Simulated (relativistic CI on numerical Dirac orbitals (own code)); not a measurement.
**Cf XX: q coefficients and field-shift factors**

Computed by Dirac-Coulomb-Breit CI, orbitals from a KLI potential per configuration, derivatives by finite differences, unscaled Slater integrals, QED left out (own radial code, finite nucleus).

Configurations in the expansion (outside the closed core [Xe] 4f14): 5d¹⁰6s, 5d¹⁰5f, 5d¹⁰6p, 5d¹⁰6d, 5d⁹6s5f, 5d¹⁰6f, 5d⁹6s², 5d⁹5f². Levels of other configurations are missing.

With x = (α/α₀)² − 1 an excitation energy changes as ω = ω₀ + qx; K = 2q/ω₀ is the relative enhancement. Terms are leading LS components, so labels can repeat. The field-shift factor is F = δν/δ⟨r²⟩ for the transition from the lowest level.

Lowest level 5d¹⁰6s ²S1/2.

| Level | ω₀ (cm⁻¹) | q (cm⁻¹) | K | F (GHz/fm²) |
| --- | --- | --- | --- | --- |
| 5d¹⁰5f ²F°5/2 | 167230 | 528400 | 6.32 | -2030 |
| 5d¹⁰5f ²F°7/2 | 188416 | 545700 | 5.79 | -2020 |
| 5d¹⁰6p ²P°1/2 | 250055 | 67750 | 0.542 | -1710 |
| 5d¹⁰6p ²P°3/2 | 483356 | 415700 | 1.72 | -1970 |
| 5d¹⁰6d ²D3/2 | 868720 | 432700 | 0.996 | -1960 |
| 5d¹⁰6d ²D5/2 | 907912 | 453700 | 1 | -1880 |
| 5d⁹6s² ²D5/2 | 955788 | -532800 | -1.11 | 2070 |
| 5d⁹6s5f ⁴P°1/2 | 1052693 | -19430 | -0.0369 | 102 |
| 5d⁹6s5f ⁴P°3/2 | 1064579 | -15020 | -0.0282 | 103 |
| 5d⁹6s² ²D3/2 | 1070279 | -440200 | -0.823 | 2170 |
| 5d⁹6s5f ²P°1/2 | 1077889 | -8260 | -0.0153 | 60.6 |
| 5d⁹6s5f ⁴P°5/2 | 1085095 | -12480 | -0.023 | 106 |
| 5d⁹6s5f ⁴H°11/2 | 1088592 | -18000 | -0.0331 | 102 |
| 5d⁹6s5f ²H°9/2 | 1091985 | -16280 | -0.0298 | 89.9 |
| 5d⁹6s5f ²P°3/2 | 1096367 | -11060 | -0.0202 | 76.5 |
| 5d⁹6s5f ⁴H°13/2 | 1096783 | -4128 | -0.00753 | 114 |
| 5d⁹6s5f ⁴F°7/2 | 1100201 | -19320 | -0.0351 | 107 |
| 5d⁹6s5f ⁴F°5/2 | 1104929 | -9170 | -0.0166 | 99.3 |
| 5d⁹6s5f ⁴G°9/2 | 1107986 | -16640 | -0.03 | 97.3 |
| 5d⁹6s5f ²D°3/2 | 1111828 | 2421 | 0.00435 | 88.8 |
| 5d⁹6s5f ²G°7/2 | 1111967 | -12590 | -0.0226 | 86.5 |
| 5d⁹6s5f ²H°11/2 | 1114820 | 5872 | 0.0105 | 68 |
| 5d⁹6s5f ²F°5/2 | 1116100 | -6938 | -0.0124 | 73.4 |

At this charge transitions that keep the count of f electrons are usually good to a few per cent. Levels that differ in their count of f electrons can be misplaced by several ten thousand cm⁻¹, since the correlation energy of f electrons is missing or only estimated; rates across such gaps can be off by orders of magnitude.
